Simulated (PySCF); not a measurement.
**Po (polonium, neutral) across methods**

[Xe] 4f14 5d10 6s1 6p4 6d1, one real determinant (an excited configuration). Computed with PySCF 2.14 in aug-cc-pVQZ-PP with one added diffuse shell each of s, p, d, f, g type with ECP60MDF (8s8p6d4f3g, 117 functions), with a scalar-relativistic core potential. The B2PLYP total includes its PT2 part (frozen core); its orbital energies are those of the SCF part.

```
   method  E (hartree)  mean ε 6p α (eV)  mean ε 6p β (eV)  mean ε 6d α (eV)  Σ⟨r²⟩ (bohr²)   ⟨S²⟩
   r2SCAN    -237.2500           -10.323            -8.067            -0.931          102.6  6.011
  wB97M-V    -237.0780           -13.130           -10.563            -2.093          101.1  6.005
      PBE    -237.1611            -9.805            -8.022            -0.989          103.1  6.004
   B2PLYP    -236.8212           -12.157            -9.300            -1.482          106.1  6.009
CAM-B3LYP    -237.1059           -12.253           -10.038            -1.716          103.8  6.005
      LDA    -236.8184            -9.890            -8.212            -0.952          102.2  6.003
      UHF   -236.11006           -14.291            -9.752            -2.020          106.8  6.021
     PBE0    -237.1448           -11.058            -8.725            -1.303          102.8  6.006
```

⟨L²⟩ = 8.05 against 12 for a pure F term, so this real determinant mixes terms. Energies and moments cover only the electrons outside the core potential. Spin-orbit coupling is strong in this species (close to jj coupling), so the high-spin LS determinant is a model state, not a physical level. The outer electron is Rydberg-like, and this basis confines it to a smaller radius and binds it less than a complete one would.
